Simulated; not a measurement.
Valence configurations of Ra II (all share [Rn]). Method: Dirac Kohn-Sham, PBE, spin-unpolarised, spherical densities, point nucleus; open shells fill j = l - 1/2 first; computed with a radial shooting solver on a logarithmic mesh with Libxc functionals. Energies are relative to 7s1; eigenvalues in eV.

7s1: E (eV) 0.000; e(7s1/2) -7.697
6d1: E (eV) 1.458; e(6d3/2) -5.637
7p1: E (eV) 2.571; e(7p1/2) -5.659
5f1: E (eV) 5.416; e(5f5/2) -2.307
7s0.5 7p0.5: E (eV) 1.284; e(7p1/2) -5.398; e(7s1/2) -7.971
6d0.5 7p0.5: E (eV) 1.966; e(6d3/2) -6.297; e(7p1/2) -5.182

NIST lists [Rn] 7s1 as the ground configuration; this level of theory agrees among the configurations tried. The energies are those of spherical spin-averaged densities, not of single terms.

Timing: 6 timed runs behind this needed 0.15 to 0.23 s of wall time each (median 0.17 s), on one thread (processor not recorded).
